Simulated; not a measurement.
Ionisation ladder of cerium, from Ce44+ to Ce57+. Each ion is in the ground configuration listed by NIST, and IE = E(next ion) - E(this ion), with E = 0 for the bare nucleus. Calculated with a radial shooting solver on a logarithmic mesh with Libxc functionals: scalar-relativistic Kohn-Sham, r2SCAN, spin-polarised, spherical densities, finite nucleus; open shells are filled with parallel spins first (spin-orbit coupling, left out, can overturn this in heavy ions); meta-GGA in the generalised Kohn-Sham scheme; Fermi nuclear charge, rms radius 4.8771 fm.

| species | configuration | E (hartree) | IE, Delta-SCF (eV) | <r> HOMO (bohr) | IE, NIST (eV) | kind | error (eV) |
|---|---|---|---|---|---|---|---|
| Ce44+ | [Ne] 3s2 3p2 | -7043.3757 | 3507.9 | 0.244 | 3570 | theory | -62.1 |
| Ce45+ | [Ne] 3s2 3p1 | -6914.4626 | 3594.5 | 0.242 | 3672 | theory | -77.5 |
| Ce46+ | [Ne] 3s2 | -6782.3676 | 3869.8 | 0.249 | 3865 | theory | +4.8 |
| Ce47+ | [Ne] 3s1 | -6640.1569 | 3967.5 | 0.247 | 3963 | theory | +4.5 |
| Ce48+ | [Ne] | -6494.3557 | 9185.8 | 0.0903 | 9020 | theory | +165.8 |
| Ce49+ | [He] 2s2 2p5 | -6156.7822 | 9424.9 | 0.0897 | 9269 | theory | +155.9 |
| Ce50+ | [He] 2s2 2p4 | -5810.4223 | 9657.2 | 0.0891 | 9545 | theory | +112.2 |
| Ce51+ | [He] 2s2 2p3 | -5455.5271 | 10006.4 | 0.0881 | 9803 | theory | +203.4 |
| Ce52+ | [He] 2s2 2p2 | -5087.7969 | 10254.5 | 0.0875 | 10542 | theory | -287.5 |
| Ce53+ | [He] 2s2 2p1 | -4710.9500 | 10495.5 | 0.0869 | 10840 | theory | -344.5 |
| Ce54+ | [He] 2s2 | -4325.2463 | 11225.4 | 0.0998 | 11210 | theory | +15.4 |
| Ce55+ | [He] 2s1 | -3912.7196 | 11472.8 | 0.0993 | 11459.9 | theory | +12.9 |
| Ce56+ | [He] | -3491.1036 | 46971 | 0.0244 | 46840.3 | theory | +131.1 |
| Ce57+ | 1s1 | -1764.9374 | 48026 | 0.0242 | 47965.9 | theory | +60.5 |

Reference values: NIST Atomic Spectra Database (exp. = measured, semi-emp. = semi-empirical, theory = theoretical value adopted there). The ionisation energy per charge of the ion left behind rises most, in proportion, at Ce56+ ([He]), from 204.87 to 824.06 eV. Open shells are spherical and high-spin; term and fine-structure splittings are not resolved. Spin-orbit splitting is averaged out at the scalar-relativistic level.

Cost: 14 timed runs behind this took 0.02 to 0.09 s of wall time each (median 0.05 s), on one thread (processor not recorded).
